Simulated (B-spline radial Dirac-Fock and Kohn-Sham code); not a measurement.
# Electron momentum distribution of Bk⁶⁺: Compton profiles

System: Bk⁶⁺, configuration [Rn] 5f5.

The run's input, task.json:

```json
{"items": [{
  "Z": 97,
  "q": 6,
  "cfg": [[1, 0, 2], [2, 0, 2], [2, 1, 6], [3, 0, 2], [3, 1, 6], [3, 2, 10], [4, 0, 2], [4, 1, 6], [4, 2, 10], [4, 3, 14], [5, 0, 2], [5, 1, 6], [5, 2, 10], [5, 3, 5], [6, 0, 2], [6, 1, 6]],
  "A": 247,
  "rrms": 5.8153,
  "do": ["scatter"],
  "s": [0.0, 0.06, 0.08, 0.09, 0.11, 0.14, 0.16, 0.2, 0.24, 0.29, 0.35, 0.43, 0.51, 0.62, 0.75, 0.91, 1.1, 1.33, 1.6, 1.94, 2.34, 2.83, 3.42],
  "pz": [0, 0.1, 0.2, 0.3, 0.4, 0.5, 0.6, 0.8, 1.0, 1.2, 1.4, 1.6, 1.8, 2.0, 2.5, 3.0, 4.0, 5.0, 7.0, 10.0, 15.0, 20.0, 30.0, 40.0, 60.0, 100.0],
  "hv_scatter": [5000, 10000, 17479.3, 20000, 50000, 200000, 500000, 1000000]
}]}
```

Launch: `python xray_run.py task.json out`

The computed values come from a radial B-spline solver: the impulse approximation on Dirac-Fock densities. pz is in atomic units of momentum; subshell profiles are per electron, for a selection of subshells; open shells are spread over both j values by their weights.

| pz | J total | J 4p1/2 | J 5d5/2 | J 5f7/2 | J 6p3/2 |
| --- | --- | --- | --- | --- | --- |
| 0.8 | 7.825 | 0.0659 | 0.130 | 0.137 | 0.288 |
| 1 | 7.365 | 0.0659 | 0.130 | 0.137 | 0.237 |
| 1.2 | 6.879 | 0.0658 | 0.129 | 0.136 | 0.181 |
| 1.4 | 6.420 | 0.0657 | 0.128 | 0.135 | 0.127 |
| 1.6 | 6.019 | 0.0656 | 0.126 | 0.132 | 0.0842 |
| 1.8 | 5.682 | 0.0653 | 0.123 | 0.129 | 0.0542 |
| 2 | 5.398 | 0.0650 | 0.119 | 0.123 | 0.0362 |
| 2.5 | 4.800 | 0.0639 | 0.103 | 0.104 | 0.0232 |
| 3 | 4.222 | 0.0620 | 0.0824 | 0.0819 | 0.0226 |
| 4 | 3.162 | 0.0558 | 0.0413 | 0.0419 | 0.0127 |
| 5 | 2.485 | 0.0469 | 0.0166 | 0.0181 | 0.00437 |
| 7 | 1.830 | 0.0265 | 0.00588 | 0.00332 | 0.00239 |
| 10 | 1.170 | 0.00819 | 0.00443 | 0.00204 | 0.000874 |
| 15 | 0.5845 | 0.00472 | 0.000721 | 0.00111 | 0.000256 |
| 20 | 0.3370 | 0.00318 | 0.000427 | 0.000366 | 0.000149 |
| 30 | 0.1377 | 0.000461 | 0.000236 | 3.44e-05 | 1.97e-05 |
| 40 | 0.06705 | 0.000268 | 7.01e-05 | 3.95e-06 | 1.70e-05 |
| 60 | 0.02229 | 0.000168 | 5.89e-06 | < 1e-6 | 6.34e-06 |
| 100 | 0.005452 | 2.79e-05 | < 1e-6 | < 1e-6 | < 1e-6 |

Problem. What is the peak value J(0), and which subshell contributes most to it?

Solution. J(0) = 8.666. The 6p3/2 subshell gives the largest part, 16 %.

Mean momentum ⟨p⟩ by subshell (a.u.): 1s1/2 124, 2s1/2 43.9, 2p1/2 56.7, 2p3/2 44.0, 3s1/2 21.5, 3p1/2 25.6, 3p3/2 21.8, 3d3/2 26.2, 3d5/2 25.1, 4s1/2 11.6, 4p1/2 13.0, 4p3/2 11.5, 4d3/2 13.0, 4d5/2 12.5, 4f5/2 13.8, 4f7/2 13.6, 5s1/2 5.93, 5p1/2 6.40, 5p3/2 5.68, 5d3/2 5.84, 5d5/2 5.63, 5f5/2 4.93, 5f7/2 4.84, 6s1/2 2.73, 6p1/2 2.85, 6p3/2 2.49.
